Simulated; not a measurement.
Calculated with an electronic-structure code (gas phase, PBE0-D4/def2-TZVP geometries, no zero-point term in ΔE). CCSD(T)/CBS is the MP2 limit (def2-TZVPP, def2-QZVPP) plus CCSD(T) − MP2 in def2-TZVPP, frozen cores. This one scheme is used for every species. DFT in def2-TZVPP. HSE06 is defined as in plane-wave codes. One conformer a species, not always the lowest.

Consider the formal hydrolysis of the Si–C bond: `C[Si](C)(F)F` + H₂O → `C[Si](O)(F)F` + CH₄.

```json
{"level": "PBE-D4", "ΔE (kcal/mol)": "-25.8"}
{"level": "HSE06-D4", "ΔE (kcal/mol)": "-26.5"}
{"level": "BHLYP-D4", "ΔE (kcal/mol)": "-29.8"}
{"level": "PBE-QIDH", "ΔE (kcal/mol)": "-28.0"}
{"level": "BHLYP", "ΔE (kcal/mol)": "-30.5"}
{"level": "CCSD(T)/def2-SVP", "ΔE (kcal/mol)": "-28.2"}
{"level": "MP2/def2-TZVPP", "ΔE (kcal/mol)": "-28.4"}
{"level": "CCSD/CBS(def2)", "ΔE (kcal/mol)": "-27.9"}
```

(1) What does CCSD(T)/CBS give? (An estimate is asked.)

Largest T1 diagnostic among the species: 0.011.

Results:

(1) The calculation gave: -27.5 kcal/mol. The listed levels differ from it by 1.7, 1.0, -2.3, -0.5, -3.0, -0.7, -0.9, -0.4 kcal/mol.

From BLYP to BHLYP (50 % exact exchange), in def2-TZVPP and without D4, ΔE moves by −1.7 kcal/mol. In def2-TZVPP, CCSD(T) changes the Hartree–Fock value by +4.0 kcal/mol (the triples alone add +0.4 kcal/mol) and MP2 changes it by +3.7 kcal/mol.

CCSD(T)/CBS has its own doubt, a few kJ/mol and more with outer-core shells, so smaller differences from it don't rank the levels.

Wall-clock times of runs on species here (3 to 11 atoms): PBE-D4/def2-TZVPP single point (4 runs), 0.25 to 2.3 s each; CCSD(T)/def2-SVP single point (4 runs), 0.15 to 4.8 s each; PBE0-D4/def2-TZVP relaxation (4 runs), 0.8 to 18 s each; CCSD(T)/def2-TZVPP single point (4 runs), 0.3 s to 2.7 min each. They ran on 2 to 4 threads of AMD EPYC 7B13 or Arm Neoverse V2 (where recorded). Some hosts were shared, so the times are rough. The program was a development build.
